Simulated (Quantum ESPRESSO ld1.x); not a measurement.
Q: The aim is the protactinium ion Pa3+ in [Rn] 5f2. What will ld1.x (Quantum ESPRESSO 7.5) do with this input?

```
 &input
    zed=91.0,
    iswitch=1,
    rel=1,
    dft='PBE',
    config='[Rn] 5f2',
    beta=0.01,
    prefix='ld1',
    max_out_wfc=37,
    file_charge='ld1.rho',
 /
```

A: Not converged. So little new potential is mixed in that the limit of 200 iterations comes first; the energy is off by -0.001194 hartree.

Output (excerpt):

```
     Program LD1 v.7.5 starts

     Message from routine scf:
     warning: convergence not achieved
     --------------------------- All-electron run ----------------------------

     scalar relativistic calculation

     atomic number is 91.00
     dft =PBE   lsd =0 sic =0 latt =0  beta=0.01 tr2=1.0E-14
     Exchange-correlation= PBE
                           (   1   4   3   4   0   0   0)
     mesh =2141 r(mesh) = 100.39782 a.u. xmin = -8.00 dx = 0.00800
     1 Ry =  13.60569312 eV, c = 137.03599908

     n l     nl                  e(Ry)          e(Ha)          e(eV)
     1 0     1S 1( 2.00)     -8311.0216     -4155.5108   -113077.2095
     2 0     2S 1( 2.00)     -1548.7573      -774.3787    -21071.9172
     2 1     2P 1( 6.00)     -1290.8639      -645.4320    -17563.0986
     3 0     3S 1( 2.00)      -390.7365      -195.3683     -5316.2410
     3 1     3P 1( 6.00)      -318.9816      -159.4908     -4339.9657
     4 0     4S 1( 2.00)      -100.0413       -50.0207     -1361.1317
     4 1     4P 1( 6.00)       -76.6047       -38.3023     -1042.2595
     3 2     3D 1(10.00)      -255.8977      -127.9488     -3481.6651
     5 0     5S 1( 2.00)       -23.2943       -11.6471      -316.9347
     5 1     5P 1( 6.00)       -16.1107        -8.0553      -219.1968
     4 2     4D 1(10.00)       -52.7251       -26.3625      -717.3614
     6 0     6S 1( 2.00)        -4.9901        -2.4950       -67.8932
     5 2     5D 1(10.00)        -8.4808        -4.2404      -115.3874
     4 3     4F 1(14.00)       -27.2830       -13.6415      -371.2047
     6 1     6P 1( 6.00)        -3.2529        -1.6265       -44.2583
     5 3     5F 1( 2.00)        -1.7837        -0.8918       -24.2681

     final scf error:  1.0E-09 reached in 201 iterations

     Etot =  -54409.166766 Ry,  -27204.583383 Ha, -740274.426101 eV

     Ekin =   63784.206915 Ry,   31892.103458 Ha,  867828.345384 eV
     Encl = -137415.020732 Ry,  -68707.510366 Ha,-1869626.602575 eV
     Eh   =   20145.834180 Ry,   10072.917090 Ha,  274098.037554 eV
     Exc  =    -924.187129 Ry,    -462.093564 Ha,  -12574.206464 eV
```

Run on one thread of a shared host, so times are rough (Intel(R) Xeon(R) Processor @ 2.60GHz): 2.2 s of CPU time, 2.2 s wall, 201 iterations on 2141 mesh points, peak memory 30 MiB.
